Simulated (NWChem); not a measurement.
System: BNH4F2; SMILES of its parts FBF.N

Here is an NWChem input.

```
start job
memory heap 200 mb stack 900 mb global 1100 mb
geometry units angstroms noautosym nocenter noautoz
  B      0.420026     0.250733     0.000000
  H      1.645263     0.190498     0.000000
  F     -0.145495     0.752158     1.150077
  F     -0.145495     0.752158    -1.150077
  N     -0.091261    -1.345111     0.000000
  H      0.243234    -1.835451    -0.829749
  H      0.243234    -1.835451     0.829749
  H     -1.113584    -1.366097     0.000000
end
basis spherical
  * library cc-pvtz
end
dft
  xc hfexch
  iterations 150
  semidirect filesize 400000000
end
property
  efieldgrad
end
task dft property
```

NWChem printed, in part:

```
             Northwest Computational Chemistry Package (NWChem) 7.3.0
             --------------------------------------------------------

                             Geometry "geometry" -> ""
                             -------------------------

 Output coordinates in angstroms (scale by  1.889725989 to convert to a.u.)

  No.       Tag          Charge          X              Y              Z
 ---- ---------------- ---------- -------------- -------------- --------------
    1 B                    5.0000     0.42002600     0.25073300     0.00000000
    2 H                    1.0000     1.64526300     0.19049800     0.00000000
    3 F                    9.0000    -0.14549500     0.75215800     1.15007700
    4 F                    9.0000    -0.14549500     0.75215800    -1.15007700
    5 N                    7.0000    -0.09126100    -1.34511100     0.00000000
    6 H                    1.0000     0.24323400    -1.83545100    -0.82974900
    7 H                    1.0000     0.24323400    -1.83545100     0.82974900
    8 H                    1.0000    -1.11358400    -1.36609700     0.00000000

 Effective nuclear repulsion energy (a.u.)     126.3813182205

  xc_inp: hfexch multiplicative factor not found.
                              NWChem Property Module
                              ----------------------

  itol2e modified to match energy
  convergence criterion.

                                 NWChem DFT Module
                                 -----------------

 Summary of "ao basis" -> "ao basis" (spherical)
 ------------------------------------------------------------------------------
       Tag                 Description            Shells   Functions and Types
 ---------------- ------------------------------  ------  ---------------------
 B                          cc-pvtz                 10       30   4s3p2d1f
 H                          cc-pvtz                  6       14   3s2p1d
 F                          cc-pvtz                 10       30   4s3p2d1f
 N                          cc-pvtz                 10       30   4s3p2d1f

  itol2e modified to match energy
  convergence criterion.

            General Information
            -------------------
          SCF calculation type: DFT
          Wavefunction type:  closed shell.
          No. of atoms     :     8
          No. of electrons :    34
           Alpha electrons :    17
            Beta electrons :    17
          Charge           :     0
          Spin multiplicity:     1
          Use of symmetry is: off; symmetry adaption is: off
          Maximum number of iterations: 150
          AO basis - number of functions:   176
                     number of shells:    64
          Convergence on energy requested:  1.00D-07
          Convergence on density requested:  1.00D-05
          Convergence on gradient requested:  5.00D-04

              XC Information
              --------------
                     Hartree-Fock (Exact) Exchange  1.000

      Superposition of Atomic Density Guess
      -------------------------------------

 Sum of atomic energies:        -279.66714060

      Non-variational initial energy
      ------------------------------

 Total energy =    -281.037148
 1-e energy   =    -637.113857
 2-e energy   =     229.695390
 HOMO         =      -0.393997
 LUMO         =       0.066004

------------------------------------------------------------
EAF file 0: "./job.aoints.0" size=493355008 bytes
------------------------------------------------------------
               write      read    awrite     aread      wait
               -----      ----    ------     -----      ----
     calls:      941         0         0         0         0
   data(b): 4.93e+08  0.00e+00  0.00e+00  0.00e+00
   time(s): 0.00e+00  0.00e+00  0.00e+00  0.00e+00  0.00e+00
rate(mb/s): 0.00e+00  0.00e+00
------------------------------------------------------------

[...]

          -----------------------
          Electric field gradient
          -----------------------

 1 a.u. = 0.324123 10**(16) esu/cm**3  ( or statvolts/cm**2 ) = 0.97174 10**(22) v/m**2

 ------------------------------------------------------------
   Atom      X         Y         Z
 ------------------------------------------------------------
    1 B    0.79373   0.47382   0.00000
 ------------------------------------------------------------

 Electric field gradient in molecular frame (a.u.)
         XX             YY             ZZ             XY             XZ             YZ
 ------------------------------------------------------------------------------------------
        0.182816      -0.180667      -0.002149      -0.059983      -0.000000       0.000000

 Principal components (a.u.) and orientation
 of principal axis w.r.t. absolute frame                      Asymmetry parameter eta
 --------------------------------------------------------------------------------------
        0.192459      -0.190310      -0.002149                       0.977668

        0.987323       0.158721       0.000000
       -0.158721       0.987323       0.000000
        0.000000       0.000000       1.000000

 ------------------------------------------------------------
   Atom      X         Y         Z
 ------------------------------------------------------------
    2 H    3.10910   0.35999   0.00000
 ------------------------------------------------------------

 Electric field gradient in molecular frame (a.u.)
         XX             YY             ZZ             XY             XZ             YZ
 ------------------------------------------------------------------------------------------
       -0.173062       0.084081       0.088981       0.013693      -0.000000      -0.000000

 Principal components (a.u.) and orientation
 of principal axis w.r.t. absolute frame                      Asymmetry parameter eta
 --------------------------------------------------------------------------------------
       -0.173789       0.088981       0.084808                       0.024014

        0.998593       0.000000       0.053027
       -0.053027       0.000000       0.998593
        0.000000       1.000000       0.000000

 ------------------------------------------------------------
   Atom      X         Y         Z
 ------------------------------------------------------------
    3 F   -0.27495   1.42137   2.17333
 ------------------------------------------------------------

 Electric field gradient in molecular frame (a.u.)
         XX             YY             ZZ             XY             XZ             YZ
 ------------------------------------------------------------------------------------------
        0.404139       0.396214      -0.800353       0.335718       0.845940      -0.651244

 Principal components (a.u.) and orientation
 of principal axis w.r.t. absolute frame                      Asymmetry parameter eta
 --------------------------------------------------------------------------------------
       -1.517099       0.840312       0.676787                       0.107788

       -0.427963       0.888756       0.164196
        0.357615      -0.000328       0.933869
        0.830036       0.458380      -0.317692

 ------------------------------------------------------------
   Atom      X         Y         Z
 ------------------------------------------------------------
    4 F   -0.27495   1.42137  -2.17333
 ------------------------------------------------------------

 Electric field gradient in molecular frame (a.u.)
         XX             YY             ZZ             XY             XZ             YZ
 ------------------------------------------------------------------------------------------
        0.404139       0.396214      -0.800353       0.335718      -0.845940       0.651244

 Principal components (a.u.) and orientation
 of principal axis w.r.t. absolute frame                      Asymmetry parameter eta
 --------------------------------------------------------------------------------------
       -1.517099       0.840312       0.676787                       0.107788

        0.427963       0.888756       0.164196
       -0.357615      -0.000328       0.933869
        0.830036      -0.458380       0.317692

 ------------------------------------------------------------
   Atom      X         Y         Z
 ------------------------------------------------------------
    5 N   -0.17246  -2.54189   0.00000
 ------------------------------------------------------------

 Electric field gradient in molecular frame (a.u.)
         XX             YY             ZZ             XY             XZ             YZ
 ------------------------------------------------------------------------------------------
       -0.201929       0.496325      -0.294395       0.257289      -0.000000      -0.000000

 Principal components (a.u.) and orientation
 of principal axis w.r.t. absolute frame                      Asymmetry parameter eta
 --------------------------------------------------------------------------------------
        0.580888      -0.294395      -0.286492                       0.013605

        0.312238       0.000000       0.950004
        0.950004       0.000000      -0.312238
        0.000000       1.000000       0.000000

 ------------------------------------------------------------
   Atom      X         Y         Z
 ------------------------------------------------------------
    6 H    0.45965  -3.46850  -1.56800
 ------------------------------------------------------------

 Electric field gradient in molecular frame (a.u.)
         XX             YY             ZZ             XY             XZ             YZ
 ------------------------------------------------------------------------------------------
        0.115951       0.065393      -0.181345       0.093925       0.140929      -0.213149

[...]
```

Level: Hartree-Fock/cc-pVTZ. All runs use the structure optimised with PBE0/def2-SVP. NWChem prints the field gradient with the sign opposite to the second derivative of the potential.
